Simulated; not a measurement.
The same group exchange along the group B, Al, Ga, In.

Program: an electronic-structure code. Geometries: PBE0-D4/def2-TZVP. ΔE: electronic, gas phase. CCSD(T)/CBS adds triple-zeta CCSD(T) − MP2 to the extrapolated MP2 energy (def2 sets, frozen cores). DFT in def2-TZVPP. def2 core potentials past Kr. For Br, Ga, In outer-core shells are correlated without core-valence functions, which leaves a few kJ/mol of doubt a bond. Scalar relativity is left out up to krypton. Each species was taken in one conformer, which may not be the lowest.

| reaction | CCSD(T)/CBS(def2) (eV) |
| --- | --- |
| `ClB(Br)Br` + `NC(O)(F)F` → `NB(Br)Br` + `OC(F)(F)Cl` | ? |
| `[Cl][Al]([Br])[Br]` + `NC(O)(F)F` → `[NH2][Al]([Br])[Br]` + `OC(F)(F)Cl` | 1.11 |
| `[Cl][Ga]([Br])[Br]` + `NC(O)(F)F` → `[NH2][Ga]([Br])[Br]` + `OC(F)(F)Cl` | 1.13 |
| `[Cl][In]([Br])[Br]` + `NC(O)(F)F` → `[NH2][In]([Br])[Br]` + `OC(F)(F)Cl` | 1.45 |

**Question.** Fill in the missing values. (Estimate.)

**Answer.** Computed: `ClB(Br)Br` + `NC(O)(F)F` → `NB(Br)Br` + `OC(F)(F)Cl`: -0.05 eV.

Largest T1 diagnostic: 0.011, for `OC(F)(F)Cl`.

Wall-clock times of runs on species here: PBE0-D4/def2-TZVP vibrational analysis (10 runs), 16 s to 7.3 min each. They ran on 2 to 4 threads of various AMD EPYC, Arm Neoverse and Intel Xeon processors (where recorded), plus one NVIDIA H100 GPU for one of the runs. Some shared hosts and GPUs; development build.
